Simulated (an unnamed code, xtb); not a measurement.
One start, two levels: C3H8Ge2 (intended: SMILES [GeH3][CH2][C]1=[CH][GeH2]1), bond Ge1-C2 stretched by 0.9 A.

```xyz
13

Ge     1.3229     2.0413    -0.9551
C     -0.6444    -0.0041    -1.1543
C     -0.7329    -0.7381     0.1385
C     -1.5270    -1.0391     1.3225
Ge     0.1048    -1.8287     1.3222
H      2.6946     1.4015    -0.6209
H      0.9250     3.0276     0.1724
H      1.4158     2.8002    -2.3033
H     -1.6277     0.4527    -1.3890
H     -0.3629    -0.7106    -1.9619
H     -2.4579    -0.8897     1.8579
H     -0.0962    -3.3575     1.1662
H      0.9859    -1.1555     2.4050
```
Charge 0, spin multiplicity 1.

With GFN2-xTB in xtb 6.7.1 the first stationary point (minimum) lies 86.5 kcal/mol below the start; it ends as a complex of C3H6Ge + GeH2 (closest contact C4···Ge5 2.6 Å); point group C1.

Q: What does PBE0/def2-TZVP, restricted (unnamed code) give from the same start?

A: A different structure: the first stationary point (minimum) lies 71.1 kcal/mol below the start; the intended bonds are there; point group C1.
Distances (Å): Ge1–C2 1.974, Ge1–H6 1.537, Ge1–H7 1.537, Ge1–H8 1.539, C2–C3 1.471, C2–H9 1.095, C2–H10 1.092, C3–C4 1.325, C3–Ge5 1.923, C4–Ge5 1.905, C4–H11 1.084, Ge5–H12 1.532, Ge5–H13 1.532; angles (°): C2–Ge1–H6 109.8, C2–Ge1–H7 109.5, C2–Ge1–H8 109.3, H6–Ge1–H7 109.5, H6–Ge1–H8 109.3, H7–Ge1–H8 109.5, Ge1–C2–C3 110.8, Ge1–C2–H9 108.0, Ge1–C2–H10 106.6, C3–C2–H9 111.4, C3–C2–H10 111.3, H9–C2–H10 108.6, C2–C3–C4 139.5, C2–C3–Ge5 151.4 (the first ones only). PBE0: Another start of this set ends 6.70 kcal/mol lower at this level ([CH3][GeH2][C]1=[CH][GeH2]1; C1).
PBE0: The multiplicity was held at 1; other spin states were not compared, and one may lie lower. Bonds are judged by distance (1.2 times the sum of covalent radii, 1.32 for bridging hydrogen, 1.5 where pieces are held stiffly; atoms across a flat four-ring of two O, N, S or halogen bridges, and doubly bridged s-block atoms, are not joined).
